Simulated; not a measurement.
All-electron atom: neutral praseodymium in [Xe] 4f3 6s1 7s1 (not the ground configuration). All-electron calculation, non-relativistic Kohn-Sham, PBE, spin-polarised, spherical densities, point nucleus; open shells are filled with parallel spins first (spin-orbit coupling, left out, can overturn this in heavy ions); relativity is left out, which matters for an element this heavy. Program: a radial shooting solver on a logarithmic mesh with Libxc functionals.

Local quantities along the radius. ELF = 1/(1 + alpha^2) is the electron localisation function; alpha = (tau - tau_W)/tau_unif compares the Pauli kinetic energy density with that of the uniform gas (summed over spins); r v_xc is r times the local exchange-correlation potential of spin up (hartree bohr); s = |grad rho|/(2 (3 pi^2)^(1/3) rho^(4/3)) is the reduced gradient; 4 pi r^2 rho is in e/bohr.

r (bohr)    ELF      alpha   r v_xc       s  4 pi r^2 rho
0.001661  0.999    0.02329  -0.1160  0.3869         4.154
0.001965  0.999    0.02444  -0.1298  0.3915         5.608
0.002325  0.999    0.02588  -0.1456  0.3969         7.521
0.00275   0.999    0.02769  -0.1638  0.4035         10.01
0.003227  0.999    0.02988  -0.1834  0.4109         13.03
0.003817  0.999    0.03283  -0.2065  0.4203         17.01
0.004516  0.999    0.03671  -0.2325  0.4315         21.92
0.005342  0.998    0.04190  -0.2612  0.4451         27.84
0.006319  0.998    0.04901  -0.2924  0.4615         34.74
0.007475  0.997    0.05898  -0.3260  0.4813         42.46
0.008842  0.995    0.07341  -0.3610  0.5051         50.65
0.01046   0.991    0.09497  -0.3967  0.5338         58.76
0.01237   0.984     0.1284  -0.4317  0.5678         66.01
0.01464   0.968     0.1822  -0.4642  0.6068         71.50
0.01731   0.931     0.2714  -0.4924  0.6488         74.45
0.02048   0.849     0.4215  -0.5149  0.6870         74.51
0.02423   0.693     0.6659  -0.5314  0.7063         72.13
0.02866   0.494      1.013  -0.5429  0.6802         68.77
0.0339    0.353      1.353  -0.5536  0.5848         66.76
0.04011   0.324      1.446  -0.5792  0.4389         68.50
0.04707   0.398      1.229  -0.6389  0.3211         74.77
0.05568   0.551     0.9031  -0.7294  0.2746         85.02
0.06586   0.684     0.6792  -0.8168  0.3014         95.16
0.07791   0.734     0.6018  -0.8804  0.3689         100.1
0.09216   0.685     0.6785  -0.9111  0.4451         96.65
0.109     0.530     0.9409  -0.9110  0.4859         86.94
0.129     0.373      1.295  -0.9023  0.4283         77.92
0.1526    0.366      1.316  -0.9460  0.2917         76.44
0.1805    0.521     0.9579   -1.069  0.2258         82.40
0.2135    0.693     0.6660   -1.183  0.2837         86.97
0.2525    0.748     0.5799   -1.222  0.4190         80.06
0.2987    0.636     0.7569   -1.162  0.5871         61.18
0.3534    0.321      1.455   -1.037  0.6502         41.42
0.418     0.207      1.955  -0.9702  0.3707         32.65
0.4945    0.448      1.111   -1.170  0.1637         35.23
0.585     0.715     0.6314   -1.320  0.2512         38.93
0.6865    0.751     0.5755   -1.361  0.4167         35.67
0.812     0.626     0.7735   -1.285  0.6025         26.06
0.9606    0.377      1.285   -1.151  0.7153         16.51
1.136     0.263      1.676   -1.060  0.6164         11.07
1.344     0.404      1.215   -1.091  0.4806         8.928
1.59      0.644     0.7428   -1.118  0.5438         7.514
1.881     0.714     0.6325   -1.071  0.7543         5.535
2.225     0.588     0.8364  -0.9513   1.062         3.361
2.632     0.305      1.508  -0.8157   1.398         1.739
3.114     0.159      2.298  -0.7095   1.531        0.8812
3.683     0.261      1.681  -0.6925   1.402        0.5203
4.357     0.526     0.9484  -0.6713   1.556        0.3386
5.154     0.249      1.735  -0.5687   2.049        0.2003
6.097     0.022      6.656  -0.5349   2.051        0.1128
7.212     0.023      6.483  -0.5376  0.3441       0.09699
8.532     0.399      1.228  -0.6495  0.1198        0.1298
10.01     0.960     0.2044  -0.7881  0.6498        0.1510
11.84     0.998    0.04354  -0.7112   1.698        0.1174
14.01     1.000    0.01387  -0.5342   2.933       0.05784
16.57     1.000   0.004844  -0.4852   5.108       0.02003
19.61     1.000   0.001780  -0.3904   10.15      0.004626
23.19     1.000  0.0007190  -0.2328   23.25     0.0006487

On this mesh the ELF has minima near r = 0.040, 0.15, 0.42, 1.1, 3.1, 6.1 bohr, which separate the shells, and maxima near 0.078 (0.73), 0.25 (0.75), 0.69 (0.75), 1.9 (0.71), 4.4 (0.53).

Run time: the run behind this needed 0.33 s on one thread (processor not recorded).
